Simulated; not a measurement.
[Cu(SeMe)2]- (C2H6CuSe2⁻). Charge -1, multiplicity 1. Geometry B3LYP-D4/def2-SVPD, basis def2-TZVPD.

```tsv
run	HOMO (eV)	LUMO (eV)
A	-3.71	3.46
B	-0.55	2.94
C	-0.41	2.47
D	-1.55	2.99
E	-1.02	3.11
```

Q: The runs used PBE, PBE0, r2SCAN, r2SCANh, ωB97M-V. Estimate which is which.

A: A ωB97M-V (range-separated); B r2SCAN (0 % exact exchange); C PBE (0 % exact exchange); D PBE0 (25 % exact exchange); E r2SCANh (10 % exact exchange). Exact exchange lowers occupied and raises empty levels; among semilocal functionals meta-GGAs tend to open the gap a little, and such runs are hard to tell apart. The gap grows from 2.88 eV (PBE) to 7.17 eV (ωB97M-V).

Timing: 5 timed runs behind this (inputs of 11 atoms) took 9 to 48 s of wall time each (median 25 s), on 4 threads of Arm Neoverse N1. The hosts were shared with other jobs. The program was a development build.
